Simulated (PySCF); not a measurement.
[Sn(CN)6]2-, C₆N₆Sn (charge -2).
Cartesian coordinates in Å at the PBE0-D3(BJ)/def2-SVP level; atoms count from 1:
```
atom  x, y, z in Å
Sn1    0.003   -0.003    0.003
C2    -0.020   -0.016    2.245
N3    -0.032   -0.023    3.409
C4     0.026    0.008   -2.240
N5     0.032    0.013   -3.404
C6     2.246    0.001    0.025
N7     3.410    0.000    0.036
C8    -2.239   -0.008   -0.017
N9    -3.403   -0.011   -0.024
C10    0.000    2.239    0.009
N11    0.000    3.404    0.012
C12    0.005   -2.246   -0.011
N13    0.004   -3.410   -0.019
```

Level of theory: PBE0-D3(BJ)/def2-SVP geometry optimisation, gas phase, def2 core potentials past Kr (PySCF).

Question: Which atoms are bound to Sn1, and at what distances?

Answer: 6 atoms: C2 2.242 Å, C6 2.242 Å, C10 2.243 Å, C8 2.243 Å, C4 2.243 Å, C12 2.243 Å. The nearest atom not counted as bound is N3, at 3.41 Å (others tie with it).

Question: List the angles at Sn1.

Answer: 
| angle | degrees | distance of the outer atoms (Å) |
| --- | --- | --- |
| C2–Sn1–C4 | 179.9 | 4.48 |
| C6–Sn1–C8 | 179.9 | 4.48 |
| C10–Sn1–C12 | 179.8 | 4.49 |
| C2–Sn1–C10 | 90.2 | 3.18 |
| C6–Sn1–C12 | 90.1 | 3.17 |
| C4–Sn1–C8 | 90.1 | 3.17 |
| C2–Sn1–C6 | 90.0 | 3.17 |
| C8–Sn1–C10 | 90.0 | 3.17 |
| C2–Sn1–C12 | 90.0 | 3.17 |
| C4–Sn1–C6 | 90.0 | 3.17 |
| C6–Sn1–C10 | 90.0 | 3.17 |
| C4–Sn1–C12 | 89.9 | 3.17 |
| C8–Sn1–C12 | 89.9 | 3.17 |
| C2–Sn1–C8 | 89.9 | 3.17 |
| C4–Sn1–C10 | 89.9 | 3.17 |

Question: What is the shape at Sn1?

Answer: Octahedral: the three widest angles are 179.9°, 179.9° and 179.8°, the others run from 89.9° to 90.2°.

Question: What are the other bond lengths?

Answer: C2–N3 and 5 like bonds 1.164 Å.

Question: Give some angles away from the centre.

Answer: Sn1–C2–N3 180.0°.

Question: What are the rotational constants (commonest isotopes, rigid rotor)?

Answer: A = 567.4, B = 566.7, C = 566.6 MHz: a spherical top.

Point group: Oh (every atom within 0.08 Å of its image). Charge -2, singlet. Whether so highly charged an anion holds all its electrons in the gas phase wasn't checked; a finite basis holds them in any case. The ion is multiply charged and computed without counter-ions or solvent. The geometry's basis has no diffuse functions, a weakness for an anion. Not checked by PBE0-D3(BJ)/def2-SVP frequencies.

The PBE0-D3(BJ)/def2-SVP geometry optimisation behind this (13 atoms in its input) took 3.7 min of wall time on one thread of Arm Neoverse V2, with a peak memory of 0.9 GiB. The host was shared with other jobs.
